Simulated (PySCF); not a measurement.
Method: PBE-D3(BJ)/def2-TZVP // PBE-D3(BJ)/def2-SVP (PySCF). Isolated molecules, 0 K electronic values unless said otherwise. One relaxed conformer stands for a flexible species; it need not be the lowest. Excitations are Tamm–Dancoff values on a coarser integration grid. The basis has no diffuse functions, so Rydberg states are missing or too high.

Reference species (SMILES): `C[CH2][Ga]([I])[I]` (C–C–Ga–I torsion 180°) (neutral, multiplicity 1).

The HOMO–LUMO gap is 4.00 eV and the S1 excitation (TDA) is 4.04 eV. The HOMO comes out as -6.36 eV and the LUMO is -2.35 eV.

After one change: the HOMO–LUMO gap is nearly the same; the S1 excitation (TDA) stays essentially unchanged; the HOMO rises by 0.45 eV; the LUMO rises by 0.45 eV.

Task: What was changed between the two runs? The new species is one of these.
A. `[I][Ga]([I])[I]`
B. `C[CH2][Ga]([CH2]C)[CH2]C`
C. `C[CH2][Ga]([I])[CH2]C` (C–C–Ga–I torsion -3°, I–Ga–C–C torsion -5°)

Result: C, `C[CH2][Ga]([I])[CH2]C` (C–C–Ga–I torsion -3°, I–Ga–C–C torsion -5°)
